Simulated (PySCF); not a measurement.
Screening by computed properties: pick the candidate that meets the target.

Species are written as SMILES; each is one conformer at its optimised geometry, gas phase, non-relativistic unless stated; the electronic structure was computed with PySCF and density fitting.

The conformers computed, where there is a choice (atom-mapped SMILES and torsion angles):
- `[SiH3:1][CH2:2][c:3]1[cH:4][cH:5][s:6][cH:7]1`: Si1–C2–C3–C4 -78°
- `[F:1][B:2]([F:3])[c:4]1[cH:5][cH:6][s:7][cH:8]1`: F1–B2–C4–C5 180°
- `[CH3:1][S:2][C:3]1=[CH:4][CH:5]=[CH:6][SiH2:7]1`: C1–S2–C3–C4 -178°
- `[O:1]=[N+:2]([O-:3])[c:4]1[cH:5][cH:6][c:7]([F:8])[cH:9][cH:10]1`: O1–N2–C4–C5 178°

The conformers of `C[C@H]1CN[SiH2]C1` aren't listed.

**Question.** Wanted: vertical ionisation energy between 8.6 eV and 9 eV (ΔSCF CAM-B3LYP/def2-SVPD) and HOMO–LUMO gap above 7 eV (CAM-B3LYP/def2-SVPD), at PBE0-D3(BJ)/def2-SVP geometries. Which candidate meets both?
A. `FB(F)c1ccsc1`
B. `C[C@H]1CN[SiH2]C1`
C. `CSC1=CC=C[SiH2]1`
D. `[SiH3]CC1=CSC=C1`

**Answer.** B. Computed values:
| species | vertical ionisation energy | HOMO–LUMO gap |
| --- | --- | --- |
| CSC1=CC=C[SiH2]1 | 7.60 eV | 6.51 eV |
| [SiH3]CC1=CSC=C1 | 8.51 eV | 8.47 eV |
| C[C@H]1CN[SiH2]C1 | 8.64 eV | 9.20 eV |
| FB(F)c1ccsc1 | 9.40 eV | 8.34 eV |

**Question.** Wanted: electronic spatial extent ⟨r²⟩ about the centre of nuclear charge below 1300 bohr² (CAM-B3LYP/def2-SVPD) and HOMO energy below -9 eV (CAM-B3LYP/def2-SVPD), at PBE0-D3(BJ)/def2-SVP geometries. Which candidate meets both?
A. `C1=CC=[O+]C=C1`
B. `[SiH3]CC1=CSC=C1`
C. `O=[N+]([O-])C1=CC=C(F)C=C1`
D. `FB(F)c1ccsc1`
E. `B1NCCN1`

**Answer.** A. Computed values:
```csv
species,electronic spatial extent ⟨r²⟩ about the centre of nuclear charge,HOMO energy
B1NCCN1,358 bohr²,-7.37 eV
C1=CC=[O+]C=C1,416 bohr²,-15.29 eV
FB(F)c1ccsc1,1199 bohr²,-8.66 eV
[SiH3]CC1=CSC=C1,1337 bohr²,-7.87 eV
O=[N+]([O-])C1=CC=C(F)C=C1,1505 bohr²,-9.42 eV
```

Timing: 7 timed runs behind this (TDDFT CAM-B3LYP/def2-SVPD; inputs of 11 to 17 atoms) needed 45 s to 2.3 min of wall time each (median 66 s), on one thread of various AMD EPYC, Arm Neoverse and Intel Xeon processors (where recorded). Some hosts were shared, so the times are rough.
